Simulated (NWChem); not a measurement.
System: C$_{2}$H$_{3}$FO$_{2}$Si; SMILES C1([C@H](F)[SiH2]O1)=O

Here is an NWChem input.

```
start job
memory heap 200 mb stack 900 mb global 1100 mb
geometry units angstroms noautosym nocenter noautoz
  O     -1.093346     1.819540    -0.162750
  C     -0.647514     0.742405     0.054023
  O     -1.325959    -0.443176    -0.019276
  Si     0.092662    -1.432335    -0.035352
  C      0.773789     0.284409     0.434116
  F      1.785842     0.925695    -0.193482
  H      0.412288    -1.948729    -1.389036
  H      0.037490    -2.505154     0.988893
  H      0.882572     0.385268     1.531033
end
basis spherical
  O library def2-tzvp
  C library def2-tzvp
  Si library def2-tzvp
  F library def2-tzvp
  H library def2-tzvp
end
dft
  xc xpbe96 cpbe96
  iterations 150
  semidirect filesize 400000000
end
property
  efieldgrad
end
task dft property
```

Excerpt of the output:

```
             Northwest Computational Chemistry Package (NWChem) 7.3.0
             --------------------------------------------------------

                             Geometry "geometry" -> ""
                             -------------------------

 Output coordinates in angstroms (scale by  1.889725989 to convert to a.u.)

  No.       Tag          Charge          X              Y              Z
 ---- ---------------- ---------- -------------- -------------- --------------
    1 O                    8.0000    -1.09334600     1.81954000    -0.16275000
    2 C                    6.0000    -0.64751400     0.74240500     0.05402300
    3 O                    8.0000    -1.32595900    -0.44317600    -0.01927600
    4 Si                  14.0000     0.09266200    -1.43233500    -0.03535200
    5 C                    6.0000     0.77378900     0.28440900     0.43411600
    6 F                    9.0000     1.78584200     0.92569500    -0.19348200
    7 H                    1.0000     0.41228800    -1.94872900    -1.38903600
    8 H                    1.0000     0.03749000    -2.50515400     0.98889300
    9 H                    1.0000     0.88257200     0.38526800     1.53103300

 Effective nuclear repulsion energy (a.u.)     297.0060695425

  pbe96 is a nonlocal functional; adding pw91lda local functional.
                              NWChem Property Module
                              ----------------------

  itol2e modified to match energy
  convergence criterion.

                                 NWChem DFT Module
                                 -----------------

 Summary of "ao basis" -> "ao basis" (spherical)
 ------------------------------------------------------------------------------
       Tag                 Description            Shells   Functions and Types
 ---------------- ------------------------------  ------  ---------------------
 O                         def2-tzvp                11       31   5s3p2d1f
 C                         def2-tzvp                11       31   5s3p2d1f
 Si                        def2-tzvp                13       37   5s5p2d1f
 F                         def2-tzvp                11       31   5s3p2d1f
 H                         def2-tzvp                 4        6   3s1p

  itol2e modified to match energy
  convergence criterion.

[...]

          -----------------------
          Electric field gradient
          -----------------------

 1 a.u. = 0.324123 10**(16) esu/cm**3  ( or statvolts/cm**2 ) = 0.97174 10**(22) v/m**2

 ------------------------------------------------------------
   Atom      X         Y         Z
 ------------------------------------------------------------
    1 O   -2.06612   3.43843  -0.30755
 ------------------------------------------------------------

 Electric field gradient in molecular frame (a.u.)
         XX             YY             ZZ             XY             XZ             YZ
 ------------------------------------------------------------------------------------------
        0.931445      -0.161238      -0.770208       0.640298       0.477464       0.114786

 Principal components (a.u.) and orientation
 of principal axis w.r.t. absolute frame                      Asymmetry parameter eta
 --------------------------------------------------------------------------------------
        1.337158      -0.899968      -0.437190                       0.346091

        0.890042      -0.282601      -0.357717
        0.397442       0.096655       0.912523
        0.223305       0.954356      -0.198344

 ------------------------------------------------------------
   Atom      X         Y         Z
 ------------------------------------------------------------
    2 C   -1.22362   1.40294   0.10209
 ------------------------------------------------------------

 Electric field gradient in molecular frame (a.u.)
         XX             YY             ZZ             XY             XZ             YZ
 ------------------------------------------------------------------------------------------
        0.160971       0.124938      -0.285909      -0.155051       0.139195      -0.090726

 Principal components (a.u.) and orientation
 of principal axis w.r.t. absolute frame                      Asymmetry parameter eta
 --------------------------------------------------------------------------------------
        0.342143      -0.330708      -0.011435                       0.933154

        0.734034      -0.238122       0.635997
       -0.629951       0.111089       0.768649
        0.253685       0.964861       0.068462

 ------------------------------------------------------------
   Atom      X         Y         Z
 ------------------------------------------------------------
    3 O   -2.50570  -0.83748  -0.03643
 ------------------------------------------------------------

 Electric field gradient in molecular frame (a.u.)
         XX             YY             ZZ             XY             XZ             YZ
 ------------------------------------------------------------------------------------------
        0.589684      -1.052888       0.463204      -0.140002       0.086413      -0.149145

 Principal components (a.u.) and orientation
 of principal axis w.r.t. absolute frame                      Asymmetry parameter eta
 --------------------------------------------------------------------------------------
       -1.077746       0.655443       0.422302                       0.216323

        0.078597       0.870453      -0.485936
        0.992683      -0.113160      -0.042143
        0.091672       0.479068       0.872978

 ------------------------------------------------------------
   Atom      X         Y         Z
 ------------------------------------------------------------
    4 Si   0.17511  -2.70672  -0.06681
 ------------------------------------------------------------

[...]
```

Level: PBE/def2-TZVP. Coordinates come from a PBE0/def2-SVP optimisation. NWChem prints the field gradient with the sign opposite to the second derivative of the potential.
